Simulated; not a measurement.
`[GaH2][CH2][GeH3]` + `PS` → `S[PH][GaH2]` + `[CH3][GeH3]` at 298.15 K and 1 bar (ligand exchange at a Ga–C bond).

Computed with an electronic-structure code on PBE0-D4/def2-TZVP structures; ΔE is electronic, products minus reactants. CBS: MP2 limit from def2 TZ/QZ plus the TZ coupled-cluster correction, frozen cores. This one scheme is used for every species. For Ga, Ge outer-core shells are correlated without core-valence functions, which leaves a few kJ/mol of doubt a bond. Scalar relativity is left out up to krypton. One conformer a species, not always the lowest. Close contacts that the SMILES don't draw, and that count in the energies: Ga···S 2.53 Å in `S[PH][GaH2]`.

```csv
species,CCSD(T)/CBS energy (Eh),H − E (kJ/mol),S (J/(mol·K))
`[GaH2][CH2][GeH3]`,-4042.29238,185.0,352.5
`PS`,-740.51379,83.7,266.5
`S[PH][GaH2]`,-2665.06354,105.5,320.2
`[CH3][GeH3]`,-2117.76728,170.1,269.4
```

H − E and S are ideal-gas, rigid-rotor, harmonic terms from PBE0-D4/def2-TZVP, for one conformer and one mirror image of each species. 1 Eh = 2625.50 kJ/mol, R = 8.31446 J/(mol·K).

Problem. By hand: ΔE, ΔH, ΔS and ΔG.

Solution. ΔE = (-2665.06354) + (-2117.76728) − (-4042.29238) − (-740.51379) = -0.02465 Eh = -64.7 kJ/mol. Δ(H − E) = 105.5 + 170.1 − 185.0 − 83.7 = 6.9, so ΔH = -57.8 kJ/mol. ΔS = 320.2 + 269.4 − 352.5 − 266.5 = -29.4 J/(mol·K). ΔG = -57.8 − 298.15 × (-29.4)/1000 = -49.0 kJ/mol.

Problem. By hand: the equilibrium constant, and the temperature at which ΔG would vanish if ΔH and ΔS stayed fixed.

Solution. log₁₀ K = −ΔG/(RT ln 10) = 8.6. ΔG = 0 at ΔH/ΔS = 1966 K.

ΔH outweighs TΔS. A doubt of 5 kJ/mol in ΔE shifts log₁₀ K by 0.9 here. Other conformers and mirror images would add mixing entropy, several J/(mol·K) or more a flexible species. These are equilibria of isolated gas molecules and say nothing of rates. Largest T1 diagnostic: 0.014 (customary marks: 0.02 for closed shells, 0.045 for open ones).

Wall-clock times of runs on species here (5 to 10 atoms): PBE0-D4/def2-TZVP relaxation (4 runs), 6 to 24 s each; PBE0-D4/def2-TZVP vibrational analysis (4 runs), 20 to 84 s each. They ran on 2 to 4 threads of AMD EPYC 9R45 or Arm Neoverse V1 (where recorded). Some hosts were shared, and the program was a development build.
